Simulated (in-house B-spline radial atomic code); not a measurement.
Ionisation energies with and without relativity, with size and susceptibility from the Dirac run. Dirac energy differences include first-order Breit, QED and recoil terms. NIST's values go from ground level to ground level; the uncertainty of those that are theory runs from under 0.1 % in few-electron ions to several per cent in heavy many-electron ones. Computed with an all-electron radial atomic-structure program (B-spline basis): non-relativistic Hartree-Fock and Dirac-Hartree-Fock, averages of the configuration (point nuclei without relativity, finite nuclei with it).

For ions that NIST doesn't list, the configuration is carried over from the isoelectronic series.

```csv
ion,configuration,configuration after,ionisation non-relativistic (eV),ionisation Dirac Breit and QED (eV),tabulated value (eV),radius at density 0.001 (bohr),diamagnetic susceptibility (10⁻⁶ cm³/mol)
Kr,[Ar] 3d10 4s2 4p6,[Ar] 3d10 4s2 4p5,13.268,13.235,13.99961,4.017,-30.971
Sr,[Kr] 5s2,[Kr] 5s1,?,?,?,?,?
Pr,[Xe] 4f3 6s2,[Xe] 4f3 6s1,4.307,4.499,5.4702,5.459,-76.266
Po,[Xe] 4f14 5d10 6s2 6p4,[Xe] 4f14 5d10 6s2 6p3,8.532,8.576,8.41807,4.748,-60.791
Fr,[Rn] 7s1,[Xe] 4f14 5d10 6s2 6p6,?,?,?,?,?
Bk,[Rn] 5f9 7s2,[Rn] 5f9 7s1,4.315,5.127,6.19785,5.225,-77.085
No,[Rn] 5f14 7s2,[Rn] 5f14 7s1,4.475,5.467,6.62621,5.073,-70.2
Cn,[Rn] 5f14 6d10 7s2,[Rn] 5f14 6d10 7s1,6.240,11.573,-,4.299,-61.767
Mc,[Rn] 5f14 6d10 7s2 7p3,[Rn] 5f14 6d10 7s2 7p2,6.925,7.476,-,4.924,-76.52
```

Problem. Fill in the row of Sr.

Solution. ionisation non-relativistic (eV): 4.678; ionisation Dirac Breit and QED (eV): 4.748; tabulated value (eV): 5.694867; radius at density 0.001 (bohr): 5.328; diamagnetic susceptibility (10⁻⁶ cm³/mol): -58.862.

Problem. Fill in the row of Fr.

Solution. ionisation non-relativistic (eV): 3.199; ionisation Dirac Breit and QED (eV): 3.582; tabulated value (eV): 4.072741; radius at density 0.001 (bohr): 4.838; diamagnetic susceptibility (10⁻⁶ cm³/mol): -84.036.

Time and hardware: 36 timed runs behind this took 0.06 to 3.2 s of wall time each (median 0.81 s), on one thread (processor not recorded).
